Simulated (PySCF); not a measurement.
Coordinates in bohr (charge 0 multiplicity 1):
```
Ac   -0.2928    0.0000   -0.0819
O     1.9411    0.0000   -3.0490
F     1.7553    0.0000    3.5368
```

All numbers come from PBE0 in PySCF with Ac Stuttgart RSC 1997 with ECP60, O def2-SVP, F def2-SVP; scalar-relativistic core potentials, no spin–orbit coupling; density-fitted integrals.

This geometry of AcOF is a stationary point at this level.

Q: What is the point group?

A: Cs.

Q: Is it a minimum?

A: Yes: all harmonic wavenumbers are real.

Q: Which band is strongest in the infrared?

A: 763 cm⁻¹ (a'), 185 km/mol.

Q: What are the dipole moment and the gap between the highest occupied and lowest empty levels?

A: 7.68 D and 4.06 eV.

Other isomers or separated fragments may lie lower. No spin–orbit coupling is included, which matters more the heavier the element.

Time and hardware: the PySCF run behind this (3 atoms in its input) needed 48 s of wall time on 4 threads (processor not recorded).
